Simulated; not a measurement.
C5H8O2 can be A, `CC1(C)COC1=O`, or B, `C=CC(=O)OCC`.

Gas-phase electronic energies from the program, PBE0-D4/def2-TZVP geometries. CCSD(T)/CBS adds triple-zeta CCSD(T) − MP2 to the extrapolated MP2 energy (def2 sets, frozen cores). Functionals use def2-TZVPP. B3LYP here is the variant with VWN-RPA as its local correlation; programs differ in this. Each species was taken in one conformer, which may not be the lowest.

**Question.** Which isomer does CCSD(T)/CBS put lower? Give the gap. (Estimate.)

**Answer.** The program gave: A, by 2.8 kcal/mol.

**Question.** Give E(B) − E(A) in kcal/mol with ωB97M-V, HF/def2-TZVPP, PBE-D4, B3LYP, MP2/def2-TZVPP, CCSD(T)/def2-TZVPP, B3LYP-D4. (Estimate.)

**Answer.** The calculation gave: ωB97M-V 3.8, HF/def2-TZVPP -3.4, PBE-D4 4.8, B3LYP -1.8, MP2/def2-TZVPP 6.0, CCSD(T)/def2-TZVPP 3.4, B3LYP-D4 -0.3. The order is the other way round with HF/def2-TZVPP, B3LYP, B3LYP-D4.

Largest T1 diagnostic: 0.014.

In def2-TZVPP, CCSD(T) changes the Hartree–Fock value by +6.9 kcal/mol (the triples alone add +0.3 kcal/mol) and MP2 changes it by +9.5 kcal/mol. The D4 term adds +1.5 kcal/mol with B3LYP and +0.8 kcal/mol with PBE0; it sums over pairs of atoms, weighted by their polarisabilities, and B3LYP, whose exchange is more repulsive, gets the larger term.

Wall-clock times of runs on species here (15 atoms): PBE-D4/def2-TZVPP single point (2 runs), 3.1 to 11 s each; wB97M-V/def2-TZVPP single point (2 runs), 4.4 to 13 s each; B97M-V/def2-TZVPP single point, 11 s; PBE0-D4/def2-TZVP relaxation (2 runs), 18 to 27 s each. They ran on one NVIDIA H100 GPU, with 2 threads of AMD EPYC 7R13. The hosts and some GPUs were shared, and the program was a development build.
